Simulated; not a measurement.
Am82+, configuration [Ne] 3s2 3p1.

All-electron calculation, non-relativistic Kohn-Sham, LDA (Slater exchange, Perdew-Wang correlation), spin-unpolarised, spherical densities, point nucleus; relativity is left out, which matters for an element this heavy. Program: a radial shooting solver on a logarithmic mesh with Libxc functionals.

Energy parts (eV):
| part | energy |
|---|---|
| total | -502423.94 |
| kinetic | 502383.99 |
| electron-nucleus | -1033772.86 |
| Hartree | 33467.53 |
| exchange-correlation | -4502.60 |

Orbitals (lengths in bohr, moments of r in powers of bohr; <r^-3> diverges for s and p1/2):
| orbital | occ. | eigenvalue (eV) | <r^-3> |
|---|---|---|---|
| 1s | 2 | -115218.6 | - |
| 2s | 2 | -26215.33 | - |
| 2p | 6 | -25738.65 | 31890 |
| 3s | 2 | -11107.14 | - |
| 3p | 1 | -10929.88 | 8738 |
| 3d | 0 | -10666.55 | 1624 |
| 4s | 0 | -6095.312 | - |

The highest occupied level is 3p at -10929.9 eV. Summed over all electrons, <r^2> = 0.1090 bohr^2, which gives a Langevin (diamagnetic) susceptibility term of -0.0863 x 10^-6 cm^3/mol. For comparison, the ionisation energy in NIST's Atomic Spectra Database is 12600 eV (theoretical). In exact Kohn-Sham theory the highest level is minus the ionisation energy; the functional's error, spin-orbit coupling or QED terms that a run lacks, the filling of open shells and the uncertainty of a tabulated value can all part the two.

Beside tabulated values, note that spin-unpolarised runs miss the spin-polarisation part of the exchange energy of open shells.

Run time: the run behind this needed 0.04 s on one thread (processor not recorded).
